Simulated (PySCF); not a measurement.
# The 1-electron isoelectronic series, non-relativistic

All values are computed (PySCF 2.14, energy differences of UHF-based or UKS calculations, no spin-orbit coupling). Each ion has its own even-tempered basis scaled to its charge (15s7p4d3f3g for the first); frozen: nothing. Ionisation energies in eV.

```json
{"ion": "Os⁷⁵⁺", "configuration": "1s1 (2S)", "UHF": "78586.4", "LDA": "78496.7", "PBE": "78573.1", "PBE0": "78576.4", "r2SCAN": "78586.5", "NIST (with spin-orbit, Breit and QED)": "85614.42 ± 0.15 (t)"}
{"ion": "Pt⁷⁷⁺", "configuration": "1s1 (2S)", "UHF": "82777.0", "LDA": "82684.8", "PBE": "82763.3", "PBE0": "82766.7", "r2SCAN": "82777.0", "NIST (with spin-orbit, Breit and QED)": "90659.84 ± 0.17 (t)"}
{"ion": "Hg⁷⁹⁺", "configuration": "1s1 (2S)", "UHF": "87076.4", "LDA": "86981.8", "PBE": "87062.3", "PBE0": "87065.9", "r2SCAN": "87076.4", "NIST (with spin-orbit, Breit and QED)": "95898.19 ± 0.22 (t)"}
{"ion": "Pb⁸¹⁺", "configuration": "1s1 (2S)", "UHF": "91484.6", "LDA": "91387.7", "PBE": "91470.2", "PBE0": "91473.8", "r2SCAN": "91484.6", "NIST (with spin-orbit, Breit and QED)": "101336.7 ± 0.3 (t)"}
{"ion": "Po⁸³⁺", "configuration": "1s1 (2S)", "UHF": "96001.7", "LDA": "95902.3", "PBE": "95986.9", "PBE0": "95990.7", "r2SCAN": "96001.7", "NIST (with spin-orbit, Breit and QED)": "106983.4 ± 0.5 (t)"}
{"ion": "At⁸⁴⁺", "configuration": "1s1 (2S)", "UHF": "98301.1", "LDA": "98200.5", "PBE": "98286.1", "PBE0": "98289.9", "r2SCAN": "98301.1", "NIST (with spin-orbit, Breit and QED)": "109887.2 ± 1.5 (t)"}
{"ion": "Rn⁸⁵⁺", "configuration": "1s1 (2S)", "UHF": "100627.7", "LDA": "100525.9", "PBE": "100612.5", "PBE0": "100616.3", "r2SCAN": "100627.7", "NIST (with spin-orbit, Breit and QED)": "112842.2 ± 0.7 (t)"}
{"ion": "Ra⁸⁷⁺", "configuration": "1s1 (2S)", "UHF": "105362.4", "LDA": "105258.2", "PBE": "105346.9", "PBE0": "105350.8", "r2SCAN": "105362.4", "NIST (with spin-orbit, Breit and QED)": "118929.5 ± 1.1 (t)"}
{"ion": "Th⁸⁹⁺", "configuration": "1s1 (2S)", "UHF": "110206.1", "LDA": "110099.4", "PBE": "110190.2", "PBE0": "110194.2", "r2SCAN": "110206.1", "NIST (with spin-orbit, Breit and QED)": "125250.3 ± 0.7 (t)"}
{"ion": "U⁹¹⁺", "configuration": "1s1 (2S)", "UHF": "115158.5", "LDA": "115049.5", "PBE": "115142.3", "PBE0": "115146.4", "r2SCAN": "115158.5", "NIST (with spin-orbit, Breit and QED)": "131816.2 ± 0.5 (t)"}
```

Each ion has its own basis, so a series isn't perfectly smooth.

NIST values marked (s) are semi-empirical, (t) theoretical. Open shells are high-spin determinants of the terms that Hund's rules give.

All relativistic terms are absent from the calculated values; where these lie close to NIST, scalar and spin-orbit shifts of opposite sign can cancel.
